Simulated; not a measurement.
# Nudged elastic band run: BrF₃H₂OSi

Input file:

```yaml
crystal:
  periodic: [false, false, false]
  atoms:
    - { symbol: Si, position_ang: [-0.38791, -0.573459, -0.707506] }
    - { symbol: Br, position_ang: [1.637386, -1.337873, -0.272223] }
    - { symbol: F, position_ang: [-0.864496, -1.470574, -1.957267] }
    - { symbol: F, position_ang: [-0.429229, 0.914013, -1.313954] }
    - { symbol: F, position_ang: [-1.482561, -0.899492, 0.412151] }
    - { symbol: H, position_ang: [0.721179, 0.629599, 1.865015] }
    - { symbol: O, position_ang: [0.156866, 0.992516, 1.166558] }
    - { symbol: H, position_ang: [0.648765, 1.74517, 0.807128] }
basis:
  gaussian: { orbitals: def2-SVP }
hamiltonian:
  xc: b3lyp
  dispersion: d4
neb:
  order_check: false
  images: 7
  f_tol: 0.05
  max_iterations: 60
  final_atoms:
    - { symbol: Si, position_ang: [-0.99132191, 0.05809214, -0.55908672] }
    - { symbol: Br, position_ang: [3.10301592, -1.10530964, 0.95710855] }
    - { symbol: F, position_ang: [-0.49357883, -1.32167548, -1.17407971] }
    - { symbol: F, position_ang: [-1.10827486, 1.15099852, -1.71817451] }
    - { symbol: F, position_ang: [-2.44966492, -0.13372929, 0.06328536] }
    - { symbol: H, position_ang: [1.81947748, -0.47728373, 0.81225763] }
    - { symbol: O, position_ang: [0.10022267, 0.49443693, 0.57477658] }
    - { symbol: H, position_ang: [0.02012447, 1.33437054, 1.04381482] }
  initial_path:
    images:
      - { positions_ang: [[-0.38791, -0.573459, -0.707506], [1.637386, -1.337873, -0.272223], [-0.864496, -1.470574, -1.957267], [-0.429229, 0.914013, -1.313954], [-1.482561, -0.899492, 0.412151], [0.721179, 0.629599, 1.865015], [0.156866, 0.992516, 1.166558], [0.648765, 1.74517, 0.807128]] }
      - { positions_ang: [[-0.41881511, -0.51118086, -0.66877077], [1.75597127, -1.23227266, -0.28500039], [-0.84129945, -1.55043554, -1.73753856], [-0.37163981, 0.88248215, -1.39226841], [-1.60791601, -0.66379591, 0.28594707], [0.87958756, 0.5400839, 1.66965907], [0.14649336, 0.86981561, 1.18294739], [0.45761818, 1.6652033, 0.94492659]] }
      - { positions_ang: [[-0.44972021, -0.44890272, -0.63003554], [1.87455655, -1.12667232, -0.29777777], [-0.8181029, -1.63029709, -1.51781011], [-0.31405062, 0.85095131, -1.47058282], [-1.73327101, -0.42809981, 0.15974314], [1.03799612, 0.45056881, 1.47430314], [0.13612072, 0.74711523, 1.19933677], [0.26647135, 1.5852366, 1.08272518]] }
      - { positions_ang: [[-0.48062532, -0.38662458, -0.5913003], [1.99314182, -1.02107198, -0.31055516], [-0.79490635, -1.71015863, -1.29808167], [-0.25646142, 0.81942046, -1.54889722], [-1.85862602, -0.19240372, 0.03353921], [1.19640468, 0.36105371, 1.27894721], [0.12574808, 0.62441484, 1.21572616], [0.07532453, 1.50526989, 1.22052377]] }
      - { positions_ang: [[-0.51153043, -0.32434644, -0.55256507], [2.11172709, -0.91547164, -0.32333254], [-0.77170979, -1.79002017, -1.07835323], [-0.19887223, 0.78788961, -1.62721163], [-1.98398103, 0.04329237, -0.09266472], [1.35481324, 0.27153862, 1.08359128], [0.11537544, 0.50171446, 1.23211555], [-0.1158223, 1.42530319, 1.35832236]] }
      - { positions_ang: [[-0.6314783, -0.2287368, -0.55419548], [2.3595493, -0.96293114, -0.00322227], [-0.70217705, -1.672934, -1.10228485], [-0.42622289, 0.87866684, -1.64995235], [-2.100402, -0.00096304, -0.0536772], [1.4709793, 0.08433303, 1.01575787], [0.11158725, 0.49989508, 1.06778081], [-0.0818356, 1.40257003, 1.27969548]] }
      - { positions_ang: [[-0.75142617, -0.13312715, -0.5558259], [2.60737151, -1.01039064, 0.316888], [-0.63264431, -1.55584783, -1.12621647], [-0.65357355, 0.96944407, -1.67269307], [-2.21682298, -0.04521846, -0.01468968], [1.58714536, -0.10287255, 0.94792445], [0.10779905, 0.49807569, 0.90344607], [-0.04784891, 1.37983687, 1.20106859]] }
      - { positions_ang: [[-0.87137404, -0.0375175, -0.55745631], [2.85519371, -1.05785014, 0.63699828], [-0.56311157, -1.43876165, -1.15014809], [-0.88092421, 1.0602213, -1.69543379], [-2.33324395, -0.08947387, 0.02429784], [1.70331142, -0.29007814, 0.88009104], [0.10401086, 0.49625631, 0.73911133], [-0.01386222, 1.35710371, 1.1224417]] }
      - { positions_ang: [[-0.99132191, 0.05809214, -0.55908672], [3.10301592, -1.10530964, 0.95710855], [-0.49357883, -1.32167548, -1.17407971], [-1.10827486, 1.15099852, -1.71817451], [-2.44966492, -0.13372929, 0.06328536], [1.81947748, -0.47728373, 0.81225763], [0.10022267, 0.49443693, 0.57477658], [0.02012447, 1.33437054, 1.04381482]] }
```

Launched with:

```bash
$ dft run input.yaml --threads 2 --pin off --max-ram 3072MiB --backend cpu --events-out ev --progress --plain --runs-dir out
```

Output, in part (warnings, iteration lines, the closing report on the highest movable image, with atoms numbered from 0):

```
NEB end point (image 0): max|allowed force component| = 2.734e-2 eV/Å (the criterion of neb.relax_end_points is 1.000e-2)
NEB end point (image 8): max|allowed force component| = 3.653e-3 eV/Å (the criterion of neb.relax_end_points is 1.000e-2)
NEB iter   1: max|band force component| = 8.590e0 eV/Å  barrier→ = 1.5894 eV  barrier← = 1.8159 eV  Δτ_max = 0.2000 Å  (234 SCF iters)
NEB iter   2: max|band force component| = 2.586e0 eV/Å  barrier→ = 1.0892 eV  barrier← = 1.3158 eV  Δτ_max = 0.2000 Å  (194 SCF iters)
NEB iter   3: max|band force component| = 1.414e0 eV/Å  barrier→ = 0.9053 eV  barrier← = 1.1318 eV  Δτ_max = 0.1889 Å  (194 SCF iters)
NEB iter   4: max|band force component| = 1.279e0 eV/Å  barrier→ = 0.8231 eV  barrier← = 1.0497 eV  Δτ_max = 0.2000 Å  (188 SCF iters)
NEB iter   5: max|band force component| = 1.007e0 eV/Å  barrier→ = 0.8416 eV  barrier← = 1.0681 eV  Δτ_max = 0.1140 Å  (178 SCF iters)
NEB iter   6: max|band force component| = 1.032e0 eV/Å  barrier→ = 0.7473 eV  barrier← = 0.9739 eV  Δτ_max = 0.0583 Å  (180 SCF iters)
NEB iter   7: max|band force component| = 6.907e-1 eV/Å  barrier→ = 0.7139 eV  barrier← = 0.9405 eV  Δτ_max = 0.0579 Å  (174 SCF iters)
NEB iter   8: max|band force component| = 4.405e-1 eV/Å  barrier→ = 0.6447 eV  barrier← = 0.8713 eV  CI = image 4  Δτ_max = 0.1173 Å  (178 SCF iters)
NEB iter   9: max|band force component| = 3.349e-1 eV/Å  barrier→ = 0.6892 eV  barrier← = 0.9157 eV  CI = image 4  Δτ_max = 0.1168 Å  (180 SCF iters)
NEB iter  10: max|band force component| = 5.009e-1 eV/Å  barrier→ = 0.7136 eV  barrier← = 0.9402 eV  CI = image 4  Δτ_max = 0.0583 Å  (179 SCF iters)
NEB iter  11: max|band force component| = 2.793e-1 eV/Å  barrier→ = 0.7419 eV  barrier← = 0.9684 eV  CI = image 4  Δτ_max = 0.0579 Å  (172 SCF iters)
NEB iter  12: max|band force component| = 2.745e-1 eV/Å  barrier→ = 0.7611 eV  barrier← = 0.9876 eV  CI = image 4  Δτ_max = 0.1182 Å  (173 SCF iters)
NEB iter  13: max|band force component| = 3.500e-1 eV/Å  barrier→ = 0.8261 eV  barrier← = 1.0526 eV  CI = image 4  Δτ_max = 0.0576 Å  (182 SCF iters)
NEB iter  14: max|band force component| = 2.289e-1 eV/Å  barrier→ = 0.7921 eV  barrier← = 1.0187 eV  CI = image 4  Δτ_max = 0.0575 Å  (168 SCF iters)
NEB iter  15: max|band force component| = 1.483e-1 eV/Å  barrier→ = 0.7755 eV  barrier← = 1.0021 eV  CI = image 4  Δτ_max = 0.0479 Å  (173 SCF iters)
NEB iter  16: max|band force component| = 1.397e-1 eV/Å  barrier→ = 0.7685 eV  barrier← = 0.9950 eV  CI = image 4  Δτ_max = 0.0241 Å  (170 SCF iters)
NEB iter  17: max|band force component| = 1.184e-1 eV/Å  barrier→ = 0.7669 eV  barrier← = 0.9935 eV  CI = image 4  Δτ_max = 0.0241 Å  (166 SCF iters)
NEB iter  18: max|band force component| = 7.971e-2 eV/Å  barrier→ = 0.7661 eV  barrier← = 0.9927 eV  CI = image 4  Δτ_max = 0.0241 Å  (161 SCF iters)
NEB iter  19: max|band force component| = 6.642e-2 eV/Å  barrier→ = 0.7632 eV  barrier← = 0.9897 eV  CI = image 4  Δτ_max = 0.0243 Å  (161 SCF iters)
NEB iter  20: max|band force component| = 7.510e-2 eV/Å  barrier→ = 0.7620 eV  barrier← = 0.9886 eV  CI = image 4  Δτ_max = 0.0120 Å  (166 SCF iters)
NEB iter  21: max|band force component| = 4.466e-2 eV/Å  barrier→ = 0.7617 eV  barrier← = 0.9883 eV  CI = image 4  Δτ_max = 0.0120 Å  (155 SCF iters)
NEB iter  22: max|band force component| = 3.931e-2 eV/Å  barrier→ = 0.7612 eV  barrier← = 0.9878 eV  CI = image 4  Δτ_max = 0.0241 Å  (25 SCF iters)
NEB iter  23: max|band force component| = 4.382e-2 eV/Å  barrier→ = 0.7604 eV  barrier← = 0.9869 eV  CI = image 4  Δτ_max = 0.0000 Å  (211 SCF iters)
Total energy: -88142.04914122 eV, -3239.1605611129 hartree
Atom 0 at    -0.479193    -0.180481    -0.506741 Å, force     0.016945     0.015411     0.022447 eV/Å
Atom 1 at     2.189828    -0.710054    -0.350326 Å, force    -0.006774     0.001563     0.000196 eV/Å
Atom 2 at    -0.715411    -1.749859    -0.655727 Å, force     0.004275    -0.005399    -0.003112 eV/Å
Atom 3 at    -0.134694     0.669775    -1.813206 Å, force    -0.000559    -0.008351    -0.009927 eV/Å
Atom 4 at    -1.971207     0.354221    -0.171354 Å, force    -0.008960     0.006130    -0.000514 eV/Å
Atom 5 at     1.259368     0.165215     0.898047 Å, force     0.017997    -0.012124    -0.008759 eV/Å
Atom 6 at     0.152164     0.389286     1.029249 Å, force    -0.014210     0.013395    -0.004259 eV/Å
Atom 7 at    -0.300855     1.061796     1.569960 Å, force    -0.008715    -0.010626     0.003929 eV/Å
Dipole moment:    -0.216046     0.511149     0.707520 e Å
```

It converged. The band force fell under the threshold earlier too, but the program's further tests of the path sent the band on. A vibrational analysis at the climbing image gives one clearly imaginary mode, 564i cm⁻¹: a first-order saddle point. The orbitals stay closed-shell, which can raise the energy where a bond breaks towards radicals; this wasn't checked here.

Final band (atoms are numbered from 1 in the order of the input):

| image | path coordinate (Å) | energy (eV) | Si1–Br2 (Å) | H6–O7 (Å) | Si1–O7 (Å) |
| --- | --- | --- | --- | --- | --- |
| 0 | 0.00 | 0.00 | 2.21 | 0.97 | 2.50 |
| 1 | 1.02 | 0.00 | 2.20 | 0.97 | 2.58 |
| 2 | 2.05 | 0.13 | 2.24 | 0.97 | 2.16 |
| 3 | 3.07 | 0.44 | 2.33 | 0.98 | 1.95 |
| 4 | 4.10 | 0.76 | 2.73 | 1.14 | 1.76 |
| 5 | 4.92 | -0.08 | 3.37 | 1.76 | 1.65 |
| 6 | 5.73 | -0.22 | 4.05 | 2.03 | 1.64 |
| 7 | 6.53 | -0.22 | 4.33 | 2.00 | 1.63 |
| 8 | 7.34 | -0.23 | 4.52 | 1.99 | 1.63 |

Run time: 4.1 min on 2 threads of INTEL(R) XEON(R) PLATINUM 8581C CPU @ 2.30GHz (Emerald Rapids) (shared host), peak memory 0.32 GiB.
